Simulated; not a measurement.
A geometry optimisation was started from the structure below. C6H6Si, drawn as C=C1C#C[C@@H]1C[SiH].

```xyz
13

C      1.9509     0.4055    -0.0471
C      0.9564    -0.2018     0.5850
C     -0.5492    -0.1079     0.8109
C     -1.3929    -0.3769    -0.4466
Si    -1.5198     1.1509    -1.5255
C      0.7302    -1.3121     1.4681
C     -0.4440    -1.2880     1.6759
H      1.7588     1.2830    -0.6481
H      2.9607     0.0292     0.0441
H     -0.8545     0.8053     1.3736
H     -2.4229    -0.6584    -0.1410
H     -0.9644    -1.2087    -1.0471
H     -0.2094     1.4799    -2.1021
```
Charge 0, spin multiplicity 1.

Level of theory: PBE0/def2-TZVP, restricted as run.

After 45 energy evaluations the energy has fallen by 43.1 kcal/mol and it rearranges. Against the intended bonding: No longer counted as bonds: C3–C7 (1.47 → 2.06 Å). Newly counted as bonds: C3–C6 (1.88 → 1.69 Å). The end point (C1): minimum.

Final geometry:
Bond lengths (Å): C1–C2 1.320, C1–H8 1.083, C1–H9 1.082, C2–C3 1.475, C2–C6 1.400, C3–C4 1.488, C3–C6 1.688, C3–H10 1.085, C4–Si5 1.909, C4–H11 1.105, C4–H12 1.093, Si5–H13 1.531, C6–C7 1.273; angles (°): C2–C1–H8 120.7, C2–C1–H9 120.9, H8–C1–H9 118.3, C1–C2–C3 143.3, C1–C2–C6 144.8, C3–C2–C6 71.8, C2–C3–C4 120.2, C2–C3–C6 52.0, C2–C3–H10 115.6, C4–C3–C6 121.9, C4–C3–H10 117.5, C6–C3–H10 113.5, C3–C4–Si5 117.5, C3–C4–H11 110.0, C3–C4–H12 111.5, Si5–C4–H11 100.8, Si5–C4–H12 110.7, H11–C4–H12 105.2, C4–Si5–H13 95.1, C2–C6–C3 56.2, C2–C6–C7 142.9, C3–C6–C7 86.9.

Another start of this set ends 103.3 kcal/mol lower at this level (C1=CC2=C[Si@H]2C=C1; C1). Bonds are judged by distance (1.2 times the sum of covalent radii, 1.32 for bridging hydrogen, 1.5 where pieces are held stiffly; atoms across a flat four-ring of two O, N, S or halogen bridges, and doubly bridged s-block atoms, are not joined).
